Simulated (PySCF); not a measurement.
Here is a job for PySCF.
```python
from pyscf import gto, scf, dft

mol = gto.Mole()
mol.atom = '''
    N    -0.000000   -0.000000   -1.018028
    S     0.000000    0.000000    0.445387
'''
mol.basis = '3-21g'
mol.charge = 0
mol.spin = 1
mol.verbose = 4
mol.build()

mf = dft.UKS(mol)
mf.xc = 'wb97x'
mf.kernel()
```

Give the <S^2> at the level WB97X/3-21G (PySCF).

0.756

Predict the HOMO energy from WB97X/3-21G.

-8.31 eV

Predict the number of basis functions from WB97X/3-21G.

22

Estimate the nuclear repulsion energy that WB97X/3-21G returns for this input.

40.4997 Eh

Estimate the dipole moment that WB97X/3-21G returns for this input.

1.46 D

Estimate the total energy that WB97X/3-21G returns for this input.

-450.5172 Eh

These values belong to the state on which the SCF converged, which isn't shown to be the lowest.
